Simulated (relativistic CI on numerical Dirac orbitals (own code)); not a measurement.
## Fl¹¹²⁺: sensitivity of the levels to the model

Base calculation: Dirac-Coulomb-Breit CI, KLI orbitals optimised for each configuration, a model potential for QED, unscaled Slater integrals.

Configurations in the expansion: 1s2, 1s 2s, 1s 2p, 1s 3s, 1s 3p, 1s 3d, 1s 4s, 1s 4p, 1s 4d, 1s 4f, 1s 5s, 1s 5p, 1s 5d, 1s 5f, 1s 5g, 1s 6s, 1s 6p, 1s 6d, 2s2. Levels of other configurations are missing.

Variants: (1) P86 correlation estimate; (2) one mean potential for all configurations. Shifts of the energy above 1s2 1S_0, in eV, for the lowest level and the first level of each name with at least 55 % of one term (blank where a level changes its place among those of its configuration and J or its character, or is not in the variant):

| Level | Base | Δ(1) | Δ(2) |
| --- | --- | --- | --- |
| 1s2 1S_0 | 0 | 0 | 0 |
| 1s 2p 3P°_1 | 162176 | +2 | -5 |
| 1s 2s 3S_1 | 162226 | +2 | -4 |
| 1s 2p 3P°_0 | 162493 | +2 | -6 |
| 1s 2s 1S_0 | 162742 | +2 | -1 |
| 1s 2p 3P°_2 | 175687 | +2 | -4 |
| 1s 2p 1P°_1 | 175764 | +2 | -4 |
| 1s 3p 3P°_1 | 196611 | +3 | -5 |
| 1s 3s 3S_1 | 196639 | +3 | -5 |
| 1s 3p 3P°_0 | 196688 | +3 | -6 |
| 1s 3s 1S_0 | 196773 | +3 | -4 |
| 1s 3p 3P°_2 | 200637 | +3 | -5 |
| 1s 3d 3D_2 | 200637 | +3 | -5 |
| 1s 3d 3D_1 | 200653 | +3 | -5 |
| 1s 3p 1P°_1 | 200663 | +3 | -5 |
| 1s 3d 3D_3 | 201468 | +3 | -5 |
| 1s 3d 1D_2 | 201476 | +3 | -5 |
| 1s 4p 3P°_1 | 208000 | +4 | -5 |
| 1s 4s 3S_1 | 208012 | +4 | -5 |
| 1s 4p 3P°_0 | 208029 | +4 | -5 |
| 1s 4s 1S_0 | 208064 | +4 | -5 |
| 1s 4p 3P°_2 | 209656 | +4 | -5 |

At this charge energies of transitions that change n are usually good to better than 1 %, and those within a shell (Δn = 0) to a few per cent.

Ionisation energy from the two ground configurations alone: base 221149 eV.

LS names give the leading component of a level, which can be under half, so a name can repeat, a term be missing and a line seem to break the LS rules.

Timing: 3 timed runs behind this took 1.5 to 5.8 s of wall time each, on one thread (processor not recorded).
